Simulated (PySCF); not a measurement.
C5H6O2S2.
Bonds: C1–S2, S2–O3 (double), S2–O4 (double), S2–C5, C5–C6 (aromatic), C6–C7 (aromatic), C7–C8 (aromatic), C8–S9 (aromatic), C5–S9 (aromatic). Hydrogens: H10, H11, H12 on C1; H13 on C6; H14 on C7; H15 on C8.

NICS is the negative of the GIAO shielding at a point without a nucleus: at the ring centre (0) and 1 Å above and below it (1); zz is the component along the ring normal. Level: GIAO PBE0/pcSseg-1 (PySCF, non-relativistic, gas phase) on the GFN2-xTB geometry, one conformer.

Ring bond lengths (Å), with Mayer bond orders in brackets: C5–C6 1.360 (1.52), C6–C7 1.412 (1.27), C7–C8 1.359 (1.57), C8–S9 1.720 (1.18), S9–C5 1.719 (1.12).

Problem. What do the NICS probes read (ppm)?

Solution. 
```json
{"ring": "C5–C6–C7–C8–S9", "type": "5-membered ring with S; formal bonds all aromatic", "NICS(0)": "-12.8", "NICS(1), two faces": "-11.4 / -11.2", "NICS(1)zz, two faces": "-26.2 / -26.1", "rms pucker (Å)": "0.00", "centre to ring atoms, mean (Å)": "1.28"}
```

Problem. What can be read from them?

Solution. 
- C5–C6–C7–C8–S9: mean NICS(1)zz -26.1 ppm, shielded. The ring is flat and has no four-coordinate atom; by the NICS criterion it is aromatic.

Problem. What does the geometric index give? HOMA = 1 − mean of α(R − Ropt)² over the ring bonds, with Krygowski's 1993 parameters (CC: Ropt 1.388 Å, α 257.7 Å⁻²; CS: Ropt 1.677 Å, α 94.09 Å⁻²).

Solution. 
- C5–C6–C7–C8–S9: HOMA 0.82; the largest term is that of C7–C8, α(R − Ropt)² = 0.21. The geometric and the magnetic index point the same way.

Problem. What field does 1 T along the ring normal induce along that normal at the second NICS(1) probe listed for ring C5–C6–C7–C8–S9, 1 Å off the ring?

Solution. NICSzz × B0 = -26.1 ppm × 1 T = -26 μT, against the applied field.

Shape of the structure used: `[CH3:1][S:2](=[O:3])(=[O:4])[c:5]1[cH:6][cH:7][cH:8][s:9]1`: C1–S2–C5–C6 116°.

Time and hardware: the PBE0/pcSseg-1 NMR shielding run behind this (15 atoms in its input) needed 37 s (wall time) on one thread (processor not recorded).
